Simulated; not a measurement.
Er(fmdH)3 (C3H9ErN6), 19 atoms. Hardware: 4 threads of Intel Xeon on a shared host.

In the def2 sets Er takes a core potential; there is no spin–orbit coupling. Correlated methods freeze 13 core orbitals; core or outer-core shells of Er are correlated, in sets that lack core-valence functions. With an open 4f shell the SCF may have ended on a state above the lowest.

Question: How many basis functions does each of these runs have, and roughly what does it cost? PBE0-D4/def2-SVP, charge 0 quartet, energy, from earlier orbitals; r2SCANh-D4/def2-TZVP, charge 0 quartet, energy, from earlier orbitals; PBE-D4/def2-TZVP, charge 0 quartet, energy and forces, from earlier orbitals; PBE0-D4/def2-TZVP, charge 0 quartet, energy and forces, from earlier orbitals; MP2/def2-SVP, charge 0 quartet, energy, from earlier orbitals; BLYP-D4/def2-TZVP, charge 0 quartet, energy, from earlier orbitals; r2SCAN-D4/def2-SVP, charge 0 quartet, relaxation, 8 steps; PBE-D4/def2-SVP, charge 0 quartet, energy, from earlier orbitals; r2SCAN-D4/def2-TZVP, charge 0 quartet, energy, from earlier orbitals; PBE0-D4/def2-SVP, charge 0 quartet, energy with a search over starts.

Answer: Other jobs shared the machine, so times can vary by a factor of up to 3.

```tsv
run	functions	fitting or Cholesky vectors	wall time	peak host memory (GiB)
PBE-D4/def2-SVP, charge 0 quartet, energy, from earlier orbitals	251	2697	1.8 min	1.3
MP2/def2-SVP, charge 0 quartet, energy, from earlier orbitals	251	2343	3.5 min	1.7
PBE0-D4/def2-SVP, charge 0 quartet, energy, from earlier orbitals	251	2343	4.3 min	1.9
BLYP-D4/def2-TZVP, charge 0 quartet, energy, from earlier orbitals	428	2597	4.9 min	3
PBE-D4/def2-TZVP, charge 0 quartet, energy and forces, from earlier orbitals	428	2597	6.4 min	3
PBE0-D4/def2-SVP, charge 0 quartet, energy with a search over starts	251	2343	9.8 min	1.9
r2SCANh-D4/def2-TZVP, charge 0 quartet, energy, from earlier orbitals	428	2836	12 min	3.6
r2SCAN-D4/def2-TZVP, charge 0 quartet, energy, from earlier orbitals	428	2597	12 min	3.2
PBE0-D4/def2-TZVP, charge 0 quartet, energy and forces, from earlier orbitals	428	2836	19 min	3.8
r2SCAN-D4/def2-SVP, charge 0 quartet, relaxation, 8 steps	251	2697	23 min	1.5
```
